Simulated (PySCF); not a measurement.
**bromofluoromethane: bond dissociation enthalpies at several levels**

Structure: `FCBr` (CH2BrF). Atom numbers as in the mapped SMILES `[F:1][CH2:2][Br:3]`.

All levels share the PBE0-D3(BJ)/def2-SVP structures and the PBE0-D3(BJ)/def2-SVP thermal terms; only the single-point energies (PySCF) change. Values are bond dissociation enthalpies (298 K, kJ/mol).

```
                   level  C2–Br3  C2–H  F1–C2  time
B3LYP/def2-TZVP (grid 2)     282   402    442  13 s
        M06-2X/def2-TZVP     296   411    462     –
  TPSS-D3(BJ)/def2-TZVPP     300   403    451  38 s
```

Times are wall times for all single points of a level on 1 thread of Arm Neoverse V1, a shared host; the dash marks the run that also made the structures. TPSS ran on a slower path of this set-up, which computes the density-fitting integrals anew in every SCF cycle while the other levels store them. So the times needn't show the usual order of cost, and those levels read slower than they are.

The widest spread is that of F1–C2: 20 kJ/mol, from 442 to 462.

Caveats: spin-orbit coupling is left out of the energies, which matters for open shells on the heavier atoms; atoms from Ga to Kr are treated without relativity.
